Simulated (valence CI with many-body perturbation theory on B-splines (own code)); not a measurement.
# E1 transitions of Cm63+

Method: valence CI with perturbative core correlation (CI+MBPT): five valence electrons over a frozen Dirac-Fock core [Ar] 3d10, a basis of 9 s, 9 p, 8 d, 6 f, 3 g, 1 h functions for each j, with the one-electron correlation potential Σ1, the two-electron term Σ2, the three-electron term Σ3, Breit, model QED; selected CI, second order for the rest (own B-spline code, finite nucleus).

The last digits are not significant, and no measured levels were compared; by estimate large intervals hold to a few tenths of a per cent, small ones and those within an open d or f shell to about a per cent. Among the levels kept, up to 520 cm⁻¹ of a level comes from second order outside the variational space, and about a tenth of that is noise between levels of different J, which matters for small intervals.

Lines 201 to 225 of 225 in falling wavelength, among levels below 71.267 Ry, chosen from the strongest by gf and those to the six lowest levels. Wavelengths and rates use the calculated energies. Electric multipoles are in the length gauge, E1 and E2 with the static RPA response of the core. Weak lines are less certain than strong ones. Lines between different terms over intervals too small for the method are left out, as are lines whose strength nearly cancels. The highest levels of a list are the least certain.

Levels are named by their leading jj configuration (3d3/2^4 stands for four electrons in 3d with j = 3/2), which in mixed levels can hold well under half, so a name can repeat and another be missing. Letters in brackets count levels of one name in rising energy.

```csv
λ vac (Å),Upper,Lower,A (s⁻¹),log gf,Branch %
19.33,(4s^2 4p1/2 4p3/2 4f5/2) J=5/2 [b],(4s^2 4p1/2^2 4d5/2) J=5/2,6.36e+12,0.33,90.7
19.33,(4s^2 4p1/2 4p3/2 4f5/2) J=3/2,(4s^2 4p1/2^2 4d5/2) J=5/2,2.44e+11,-1.26,23.6
19.21,(4s^2 4p1/2 4p3/2 4d3/2) J=5/2 [b],(4s^2 4p1/2^2 4p3/2) J=3/2,9.97e+12,0.52,99.9
19.13,(4s^2 4p1/2 4d3/2^2) J=1/2,(4s^2 4p1/2^2 4d3/2) J=3/2,9.25e+12,0.01,99.0
19.11,(4s^2 4p1/2 4p3/2 4d3/2) J=3/2 [b],(4s^2 4p1/2^2 4p3/2) J=3/2,1.42e+13,0.49,99.9
19.08,(4s^2 4p1/2 4p3/2 4d3/2) J=1/2 [b],(4s^2 4p1/2^2 4p3/2) J=3/2,1.13e+13,0.09,99.6
18.94,(4s^2 4p1/2 4d3/2^2) J=3/2,(4s^2 4p1/2^2 4d3/2) J=3/2,1.75e+13,0.58,99.4
18.91,(4s 4p1/2^2 4p3/2 4d5/2) J=1/2,(4s^2 4p1/2^2 4d3/2) J=3/2,6.19e+10,-2.18,5.2
18.81,(4s 4p1/2^2 4p3/2 4d5/2) J=3/2 [b],(4s^2 4p1/2^2 4d3/2) J=3/2,9.30e+10,-1.70,2.3
18.71,(4s 4p1/2^2 4p3/2 4d5/2) J=5/2 [b],(4s^2 4p1/2^2 4d3/2) J=3/2,4.19e+09,-2.88,0.1
17.60,(4s^2 4p1/2 4p3/2 4d5/2) J=3/2 [a],(4s^2 4p1/2^2 4p3/2) J=3/2,6.41e+09,-2.92,1.0
17.58,(4s^2 4p1/2 4d3/2 4d5/2) J=5/2,(4s^2 4p1/2^2 4d3/2) J=3/2,1.50e+09,-3.38,0.1
17.53,(4s^2 4p1/2 4p3/2 4d5/2) J=5/2 [a],(4s^2 4p1/2^2 4p3/2) J=3/2,3.27e+10,-2.04,5.3
17.47,(4s^2 4p1/2 4d3/2 4d5/2) J=3/2,(4s^2 4p1/2^2 4d3/2) J=3/2,2.97e+10,-2.26,2.5
17.42,(4s^2 4p1/2 4d3/2 4d5/2) J=1/2,(4s^2 4p1/2^2 4d3/2) J=3/2,5.66e+07,-5.29,0.0
17.20,(4s^2 4p1/2 4p3/2 4d5/2) J=5/2 [b],(4s^2 4p1/2^2 4p3/2) J=3/2,1.84e+10,-2.31,0.9
17.05,(4s^2 4p1/2 4p3/2 4d5/2) J=3/2 [b],(4s^2 4p1/2^2 4p3/2) J=3/2,4.92e+10,-2.07,4.4
17.03,(4s^2 4p1/2 4p3/2 4f5/2) J=5/2 [a],(4s^2 4p1/2^2 4d3/2) J=3/2,6.64e+08,-3.76,0.0
17.01,(4s^2 4p1/2 4p3/2 4d5/2) J=1/2,(4s^2 4p1/2^2 4p3/2) J=3/2,4.31e+10,-2.43,3.1
16.96,(4s^2 4p1/2 4p3/2 4f5/2) J=5/2 [b],(4s^2 4p1/2^2 4d3/2) J=3/2,3.33e+09,-3.06,0.0
16.96,(4s^2 4p1/2 4p3/2 4f5/2) J=3/2,(4s^2 4p1/2^2 4d3/2) J=3/2,2.75e+09,-3.32,0.3
13.30,(4s 4p1/2 4p3/2^3) J=3/2 [a],(4s^2 4p1/2^2 4p3/2) J=3/2,1.32e+09,-3.85,0.0
13.11,(4s 4p1/2 4p3/2^3) J=5/2,(4s^2 4p1/2^2 4p3/2) J=3/2,3.82e+09,-3.23,0.1
12.90,(4s 4p1/2 4p3/2^3) J=1/2,(4s^2 4p1/2^2 4p3/2) J=3/2,2.55e+09,-3.90,0.0
12.88,(4s 4p1/2 4p3/2^3) J=3/2 [b],(4s^2 4p1/2^2 4p3/2) J=3/2,3.34e+09,-3.48,0.0
```

Problem. How does gf follow from A for the line at 13.11 Å?

Solution. gf = 1.4992 × (2J+1)_upper × A / σ², with σ = 7624913 cm⁻¹ and 2J+1 = 6: gf = 0.000592.

The run behind this needed 4.1 min (wall time) on one thread of Arm Neoverse V1. The host was shared, so the time is rough.
